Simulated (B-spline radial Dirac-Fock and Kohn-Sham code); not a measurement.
X-ray lines that fill the 2p3/2 vacancy in Rf⁷⁺

System: Rf⁷⁺ in the configuration 1s2 2s2 2p6 3s2 3p6 3d10 4s2 4p6 4d10 4f14 5s2 5p6 5d10 5f11 6s2 6p6 (tabulated as the ground configuration, which this calculation does not bear out).

Model: one-electron (LDA, Dirac) transition rates at Dirac-Fock energies. Program: a radial finite-basis atomic code.

```csv
line,multipole,energy (eV),width (meV),share (%)
Lℓ,E1,14678.2,341,5.38
L3-M2,E2,15139.2,4.60,0.0726
L3-M3,E2,16839.3,4.31,0.0681
Lα2,E1,17542.1,470,7.42
Lα1,E1,17854.7,4120,65.1
Lβ6,E1,20601.6,88.6,1.40
Lβ15,E1,21629.0,98.9,1.56
Lβ2,E1,21711.0,924,14.6
L3-N6,E2,–,1.99,0.0315
L3-N7,E2,–,10.8,0.171
Lβ7,E1,22326.6,25.1,0.396
L3-O4,E1,22684.6,22.4,0.354
Lβ5,E1,22703.5,210,3.32
L3-P1,E1,22803.8,5.87,0.0927
L3-O7,E2,22864.7,1.59,0.0250
```

The listed lines hold 99.9 % of the radiative rate. A dash stands for an energy that rests on an unreliable hole state. The radiative width is 6.33 eV in the length form and 6.43 eV in the velocity form; the two differ because the transition energies are not eigenvalue differences of the potential that gave the orbitals.
